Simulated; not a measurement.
Reaction (cleavage of the Sb–Si bond): `[CH3][Sb]([SiH3])[SH]` + NH₃ → `[CH3][Sb]([NH2])[SH]` + SiH₄

Computed with an electronic-structure code on PBE0-D4/def2-TZVP structures; ΔE is electronic, products minus reactants. CCSD(T)/CBS adds triple-zeta CCSD(T) − MP2 to the extrapolated MP2 energy (def2 sets, frozen cores). This one scheme is used for every species. DFT in def2-TZVPP. Elements past krypton have def2 core potentials. For Sb outer-core shells are correlated without core-valence functions, which leaves a few kJ/mol of doubt a bond. Each species was taken in one conformer, which may not be the lowest.

CCSD(T)/CBS gives +35.5 kJ/mol.

Q: Another level gave +31.1 kJ/mol. Which?
A. PBE0/def2-TZVPP
B. HF/def2-TZVPP
C. ωB97X-V/def2-TZVPP
D. r2SCAN/def2-TZVPP

A: C. ωB97X-V 31.1, HF/def2-TZVPP 24.7, PBE0 42.3, r2SCAN 35.3 kJ/mol.

Largest T1 diagnostic among the species: 0.013.

The D4 term adds +5.5 kJ/mol with B3LYP and +3.3 kJ/mol with PBE0; it sums over pairs of atoms, weighted by their polarisabilities, and B3LYP, whose exchange is more repulsive, gets the larger term. In def2-TZVPP, CCSD(T) changes the Hartree–Fock value by +8.9 kJ/mol (the triples alone add +0.8 kJ/mol) and MP2 changes it by +9.3 kJ/mol.

B3LYP here is the variant with VWN-RPA as its local correlation; programs differ in this.

CCSD(T)/CBS has its own doubt, a few kJ/mol and more with outer-core shells, so smaller differences from it don't rank the levels.

Wall times of runs on species here (4 to 11 atoms): PBE0-D4/def2-TZVPP single point (4 runs), 0.45 to 3.8 s each; wB97X-V/def2-TZVPP single point (4 runs), 1.9 to 9.5 s each; PBE0-D4/def2-TZVP relaxation (4 runs), 2 to 39 s each; CCSD(T)/def2-TZVPP single point (4 runs), 1 s to 3.8 min each. They ran on 2 to 4 threads of AMD EPYC 7R13 or Arm Neoverse V2 (where recorded). Some hosts were shared, and the program was a development build.
